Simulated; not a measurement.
Reaction (redistribution): `[MgH][Cl]` + `[CH3][AlH][N]([SiH3])[SiH3]` → `[MgH][N]([SiH3])[SiH3]` + `[CH3][AlH][Cl]`

Program: an electronic-structure code. Geometries: PBE0-D4/def2-TZVP. ΔE: electronic, gas phase. CCSD(T)/CBS adds triple-zeta CCSD(T) − MP2 to the extrapolated MP2 energy (def2 sets, frozen cores). Functionals use def2-TZVPP. B3LYP here is the variant with VWN-RPA as its local correlation; programs differ in this. For Mg outer-core shells are correlated without core-valence functions, which leaves a few kJ/mol of doubt a bond. One conformer a species, not always the lowest.

`[MgH][Cl]`:

Cartesian coordinates in Å:
```
Mg -0.166 -0.020 0.006
Cl 2.003 0.248 -0.078
H -1.837 -0.228 0.071
```

`[CH3][AlH][N]([SiH3])[SiH3]`:

Cartesian coordinates in Å:
```
C -0.127 -2.307 1.162
Al -1.093 -0.771 0.457
N -0.132 0.565 -0.274
Si 1.601 0.482 -0.293
Si -0.875 1.960 -0.987
H 0.705 -2.607 0.518
H -0.784 -3.172 1.289
H 0.301 -2.078 2.144
H -2.666 -0.602 0.490
H 2.149 1.817 -0.659
H 2.100 -0.514 -1.281
H 2.131 0.098 1.043
H -0.542 3.202 -0.235
H -0.417 2.152 -2.391
H -2.350 1.777 -0.983
```

`[MgH][N]([SiH3])[SiH3]`:

```xyz
11

Mg    1.418   -1.008   -1.167
N     0.113   -0.081   -0.093
Si   -1.391   -0.858    0.133
Si    0.577    1.437    0.538
H     2.560   -1.820   -2.109
H    -1.328   -2.161   -0.611
H    -2.551   -0.093   -0.411
H    -1.698   -1.174    1.558
H     0.587    1.491    2.029
H     1.980    1.696    0.072
H    -0.267    2.571    0.061
```

`[CH3][AlH][Cl]`:

Z-matrix (Å, degrees):
```
C
Al 1 1.938
H 1 1.091 2 112.6
H 1 1.095 2 110.5 3 121.1
H 1 1.095 2 110.6 3 -121.2
Cl 2 2.105 1 119.4 3 0.3
H 2 1.579 1 124.6 3 -179.6
```

```
             level  ΔE (kJ/mol)  difference from CCSD(T)/CBS
         r2SCAN-D4         43.5                          4.3
           PBE0-D4         43.9                          4.7
          B3LYP-D4         45.8                          6.6
           ωB97X-V         46.5                          7.3
            B2PLYP         41.3                          2.1
            r2SCAN         42.3                          3.1
              PBE0         40.5                          1.3
             B3LYP         40.0                          0.8
     HF/def2-TZVPP         46.4                          7.2
SCS-MP2/def2-TZVPP         41.2                          2.0
CCSD(T)/def2-TZVPP         42.0                          2.8
    MP2/def2-QZVPP         40.1                          0.9
SCS-MP2/def2-QZVPP         39.7                          0.5
      HF/CBS(def2)         46.6                          7.4
     MP2/CBS(def2)         38.9                         -0.3
    CCSD/CBS(def2)         39.9                          0.7
       CCSD(T)/CBS         39.2                            0
```

Largest T1 diagnostic among the species: 0.011.

From PBE to PBE0 (25 % exact exchange), in def2-TZVPP and without D4, ΔE moves by +3.1 kJ/mol. The D4 term adds +5.8 kJ/mol with B3LYP and +3.4 kJ/mol with PBE0; it sums over pairs of atoms, weighted by their polarisabilities, and B3LYP, whose exchange is more repulsive, gets the larger term.

CCSD(T)/CBS has its own doubt, a few kJ/mol and more with outer-core shells, so smaller differences from it don't rank the levels.

Wall-clock times of runs on species here (3 to 15 atoms): PBE0-D4/def2-TZVPP single point (4 runs), 0.4 to 3.2 s each on 2 to 4 threads, plus one NVIDIA H100 GPU for one of the runs; r2SCAN-D4/def2-TZVPP single point (4 runs), 0.9 to 4.8 s each on 2 to 4 threads, plus one NVIDIA H100 GPU for one of the runs; wB97X-V/def2-TZVPP single point (4 runs), 1.2 to 8.5 s each on 2 to 4 threads, plus one NVIDIA H100 GPU for one of the runs; MP2/def2-QZVPP single point (3 runs), 4.7 to 18 s each on 2 to 4 threads, plus one NVIDIA H100 GPU for one of the runs; CCSD(T)/def2-TZVPP single point (4 runs), 0.9 s to 2 min each on 2 to 4 threads, plus one NVIDIA H100 GPU for one of the runs; PBE0-D4/def2-TZVP vibrational analysis (3 runs), 3.8 s to 2.1 min each on 2 to 4 threads. They ran on AMD EPYC 7R13 or Arm Neoverse V1 (where recorded). Some hosts and some GPUs were shared with other jobs. The program was a development build.
